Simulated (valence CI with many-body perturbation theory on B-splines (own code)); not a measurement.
## Ts CV: electric-dipole lines

Calculated by configuration interaction combined with many-body perturbation theory (CI+MBPT): three valence electrons over a frozen Dirac-Fock core [Ne], radial functions for each j: 11 s, 11 p, 10 d, 8 f, 5 g, 2 h, with the one-electron correlation potential Σ1 (screened to all orders), the two-electron term Σ2, the three-electron term Σ3, Breit, model QED; selected single and double excitations, second order for the rest, scaled by the run's own slope (own B-spline code, finite nucleus).

No measured spectrum was set against this ion. As an estimate, large intervals hold to a few tenths of a per cent, small ones and those within an open d or f shell to about a per cent. The start configuration was taken from a lighter ion of the sequence.

Lines 1 to 50 of 568 in falling wavelength, among levels below 14399 eV, chosen from the strongest by gf and those to the six lowest levels. Wavelengths and rates use the calculated energies. Electric multipoles are in the length gauge, E1 and E2 with the static RPA response of the core. Weak lines are less certain than strong ones. Lines between different terms over intervals too small for the method are left out, as are lines whose strength nearly cancels.

Levels are named by their leading jj configuration (3d3/2^4 stands for four electrons in 3d with j = 3/2), which in mixed levels can hold well under half, so a name can repeat and another be missing. Letters in brackets count levels of one name in rising energy.

```csv
λ vac (Å),Upper,Lower,A (s⁻¹),log gf,Branch %
60.54,(3s 3p1/2 4f7/2) J=5/2,(3s 3p1/2 4d5/2) J=3/2,6.37e+10,-0.68,0.0
59.84,(3s^2 4f7/2) J=7/2,(3s^2 4d5/2) J=5/2,7.62e+10,-0.48,0.0
59.83,(3s 3p1/2 4f7/2) J=9/2,(3s 3p1/2 4d5/2) J=7/2,9.42e+10,-0.30,0.0
59.64,(3p1/2^2 4f7/2) J=7/2,(3p1/2^2 4d5/2) J=5/2,9.85e+10,-0.38,0.0
59.34,(3s 3p1/2 4f7/2) J=7/2 [a],(3s 3p1/2 4d5/2) J=5/2 [a],9.03e+10,-0.42,0.0
58.74,(3s 3p1/2 4f7/2) J=7/2 [b],(3s 3p1/2 4d5/2) J=5/2 [b],8.63e+10,-0.45,0.0
47.03,(3s 3p1/2 3p3/2) J=3/2 [a],(3s^2 3p3/2) J=3/2,3.33e+09,-2.36,0.1
42.92,(3s 3p1/2 4f5/2) J=7/2,(3s^2 4f5/2) J=5/2,5.95e+10,-0.88,0.0
41.97,(3s 3p1/2 4d5/2) J=7/2,(3s^2 4d5/2) J=5/2,9.88e+10,-0.68,0.0
41.74,(3s 3p1/2 3p3/2) J=5/2,(3s^2 3p3/2) J=3/2,3.26e+10,-1.29,35.7
40.72,(3p1/2 3d5/2^2) J=9/2,(3s 3d5/2^2) J=7/2,5.45e+10,-0.87,0.7
37.96,(3s 3p1/2^2) J=1/2,(3s^2 3p1/2) J=1/2,8.78e+10,-1.42,100.0
37.81,(3s 3p1/2 3p3/2) J=3/2 [b],(3s^2 3p3/2) J=3/2,5.64e+10,-1.32,0.1
37.74,(3p1/2^2 4f5/2) J=5/2,(3s 3p1/2 4f5/2) J=3/2,1.71e+11,-0.66,0.0
36.92,(3s 3p1/2 3d3/2) J=3/2 [a],(3s 3p1/2 3p3/2) J=5/2,1.16e+10,-2.02,0.3
36.90,(3p1/2^2 3p3/2) J=3/2,(3s 3p1/2 3p3/2) J=3/2 [b],8.18e+10,-1.18,0.2
36.79,(3p1/2^2 4d5/2) J=5/2,(3s 3p1/2 4d5/2) J=3/2,2.05e+11,-0.60,0.0
36.49,(3p1/2 3d5/2^2) J=7/2,(3s 3d5/2^2) J=9/2,8.09e+10,-0.89,0.9
36.02,(3p1/2^2 4f5/2) J=5/2,(3s 3p1/2 4f5/2) J=7/2,1.16e+11,-0.87,0.0
35.95,(3s 3p1/2 3d3/2) J=5/2,(3s 3p1/2 3p3/2) J=3/2 [b],2.18e+10,-1.60,13.3
35.92,(3p1/2^2 4d5/2) J=5/2,(3s 3p1/2 4d5/2) J=7/2,1.15e+11,-0.87,0.0
35.85,(3p1/2^2 4f7/2) J=7/2,(3s 3p1/2 4f7/2) J=9/2,1.12e+11,-0.76,0.0
35.26,(3s 3p1/2 3p3/2) J=1/2,(3s^2 3p3/2) J=3/2,6.17e+10,-1.64,0.0
34.56,(3p1/2 3p3/2 3d5/2) J=7/2 [a],(3s 3p3/2 3d5/2) J=9/2,9.59e+10,-0.86,0.0
34.16,(3p1/2^2 3d5/2) J=5/2,(3s 3p1/2 3d5/2) J=7/2,1.32e+11,-0.86,3.0
33.79,(3p1/2^2 3p3/2) J=3/2,(3s 3p1/2 3p3/2) J=5/2,1.26e+11,-1.06,0.3
33.58,(3s 3p1/2 3d3/2) J=3/2 [a],(3s 3p1/2 3p3/2) J=3/2 [a],2.84e+10,-1.72,0.7
33.57,(3s 3p1/2 4f5/2) J=5/2 [a],(3s 3p1/2 4d3/2) J=3/2 [a],4.56e+11,-0.33,0.0
33.43,(3s 3p1/2 4f5/2) J=7/2,(3s 3p1/2 4d3/2) J=5/2,4.08e+11,-0.26,0.0
33.28,(3s 3p1/2 4f5/2) J=5/2 [b],(3s 3p1/2 4d3/2) J=3/2 [b],3.96e+11,-0.40,0.0
33.08,(3p1/2^2 4f5/2) J=5/2,(3p1/2^2 4d3/2) J=3/2,3.12e+11,-0.51,0.0
33.05,(3s^2 4f5/2) J=5/2,(3s^2 4d3/2) J=3/2,5.26e+11,-0.29,0.0
32.99,(3s 3p1/2 3d3/2) J=5/2,(3s 3p1/2 3p3/2) J=5/2,2.34e+10,-1.64,14.3
32.78,(3s 3p1/2 4f5/2) J=3/2,(3s 3p1/2 4d3/2) J=1/2,4.41e+11,-0.55,0.0
32.58,(3s 3p1/2 4f5/2) J=3/2,(3s 3p1/2 4d3/2) J=3/2 [b],2.02e+11,-0.89,0.0
30.97,(3p1/2^2 3p3/2) J=3/2,(3s 3p1/2 3p3/2) J=3/2 [a],1.43e+10,-2.09,0.0
29.10,(3s 3p1/2 3d3/2) J=3/2 [b],(3s 3p1/2 3p3/2) J=3/2 [b],2.54e+09,-2.89,0.0
28.93,(3s^2 3d3/2) J=3/2,(3s^2 3p3/2) J=3/2,9.74e+08,-3.31,0.0
28.52,(3s 3p1/2 4d5/2) J=5/2 [b],(3s 3p1/2 4p3/2) J=3/2 [b],1.04e+12,-0.12,0.1
28.36,(3s 3p1/2 4d5/2) J=5/2 [a],(3s 3p1/2 4p3/2) J=3/2 [a],1.25e+12,-0.04,0.1
28.24,(3s 3p1/2 4d5/2) J=3/2,(3s 3p1/2 4p3/2) J=1/2,1.06e+12,-0.29,0.1
28.20,(3s^2 4d5/2) J=5/2,(3s^2 4p3/2) J=3/2,1.34e+12,-0.02,0.2
28.11,(3s 3p1/2 4d5/2) J=7/2,(3s 3p1/2 4p3/2) J=5/2,1.14e+12,0.03,0.1
28.09,(3s 3p1/2 4d5/2) J=3/2,(3s 3p1/2 4p3/2) J=3/2 [b],4.06e+11,-0.72,0.0
28.02,(3p1/2^2 4d5/2) J=5/2,(3p1/2^2 4p3/2) J=3/2,1.04e+12,-0.13,0.1
28.01,(3s 3p1/2 4d5/2) J=5/2 [b],(3s 3p1/2 4p3/2) J=5/2,2.51e+11,-0.75,0.0
27.13,(3s 3p1/2 3d3/2) J=3/2 [b],(3s 3p1/2 3p3/2) J=5/2,1.71e+10,-2.12,0.0
26.52,(3s 3p1/2 3d3/2) J=1/2,(3s 3p1/2 3p3/2) J=3/2 [a],1.24e+10,-2.58,0.0
25.28,(3s 3p1/2 3d3/2) J=3/2 [b],(3s 3p1/2 3p3/2) J=3/2 [a],2.40e+09,-3.04,0.0
12.37,(3p1/2 3d3/2 3d5/2) J=7/2 [b],(3s 3d3/2^2) J=5/2,6.99e+11,-0.89,0.3
```

Time and hardware: the run behind this needed 92 s (wall time) on one thread of Arm Neoverse V1. The host was shared with other jobs.
